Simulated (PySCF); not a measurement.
Species: ZnCl₄ (charge -2 and singlet state).
SMILES with atom numbers: `[Cl:1][Zn-2:2]([Cl:3])([Cl:4])[Cl:5]`

The closed-shell ground state was solved at several levels (PySCF, density fitting, gas phase, non-relativistic). Isolated species at its PBE0-D3(BJ)/def2-SVP geometry, gas phase. Whether so highly charged an anion holds all its electrons in the gas phase wasn't checked; a finite basis holds them in any case. No counter-ion or solvent screens the charge of this multiply charged ion. The geometry's basis has no diffuse functions, a weakness for an anion. Where the HOMO energy is positive, the finite basis confines the outermost electrons. No diffuse functions stand in 6-31G*, def2-TZVP and pcSseg-2, which bears on an anion's orbital energies.

```tsv
level	basis functions	HOMO (eV)	LUMO (eV)	gap (eV)
PBE0/6-31G*	106	0.57	8.81	8.24
KT3/pcSseg-2	245	1.66	7.59	5.93
wB97X-D/pcSseg-2	245	-1.61	10.00	11.61
CAM-B3LYP/pcSseg-2	245	-1.06	9.31	10.37
PBE0/def2-TZVP	196	0.45	8.60	8.15
mPW1PW91/pcSseg-2	245	0.28	8.40	8.12
BP86/pcSseg-2	245	1.59	7.33	5.74
```

(1) Estimate the row for BLYP/pcSseg-2, a basis of 245 functions; the other rows only guide the guess.

(2) Over all these levels, which gives the widest orbital gap and which the narrowest?

Answers

(1) HOMO 1.89 eV, LUMO 7.52 eV, gap 5.63 eV.

(2) wB97X-D/pcSseg-2 (range-separated hybrid) has the widest, 11.61 eV, and BLYP/pcSseg-2 (GGA) the narrowest, 5.63 eV. The two share the basis. From the narrowest to the widest the HOMO moves by -3.50 eV and the LUMO by +2.48 eV.

Time and hardware: 8 timed runs behind this (inputs of 5 atoms) needed 16 to 56 s of wall time each (median 29 s), on one thread (processor not recorded). For example: PBE0/6-31G* NMR shielding, 16 s; KT3/pcSseg-2 NMR shielding, 27 s; BLYP/pcSseg-2 NMR shielding, 29 s; BP86/pcSseg-2 NMR shielding, 29 s; wB97X-D/pcSseg-2 NMR shielding, 55 s; CAM-B3LYP/pcSseg-2 NMR shielding, 56 s. Each time covers all that its run computed.
